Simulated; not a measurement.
Cr2C2. Total charge 0; singlet. Geometry PBE-D4/def2-SVP; atoms count from 1.

```xyz
4

Cr    0.739    0.221   -0.976
Cr    0.230    1.178    0.326
C     0.057   -1.089    0.295
C    -1.027   -0.310    0.355
```

The restricted singlet is unstable: a solution with broken spin symmetry lies lower. The geometry of the singlet was relaxed on an unsound state (restricted singlet, unstable towards broken spin symmetry at other levels and untested here). At PBE0-D4/def2-TZVP a triplet of charge 0 lies 1.61 eV below the restricted singlet, each at its own geometry. That triplet is doubtful there (⟨S²⟩ 3.61, where a pure state has 2.00). The structure comes from a short search, and lower isomers may exist.

**Question.** Estimate the Mulliken populations from the PBE0/def2-TZVP orbitals of the program.

**Answer.** 
```tsv
atom	charge (e)	d electrons
Cr1	0.39	4.80
Cr2	0.39	4.80
C3	-0.39	–
C4	-0.39	–
```
Mulliken values and Mayer orders depend strongly on the basis.

**Question.** And the Mayer bond orders between bonded heavy atoms (over 0.3)?

**Answer.** Cr1–Cr2 4.07 (1.70 Å); Cr1–C3 0.83 (1.95 Å); Cr1–C4 0.46 (2.27 Å); Cr2–C3 0.46 (2.27 Å); Cr2–C4 0.83 (1.95 Å); C3–C4 1.86 (1.34 Å).
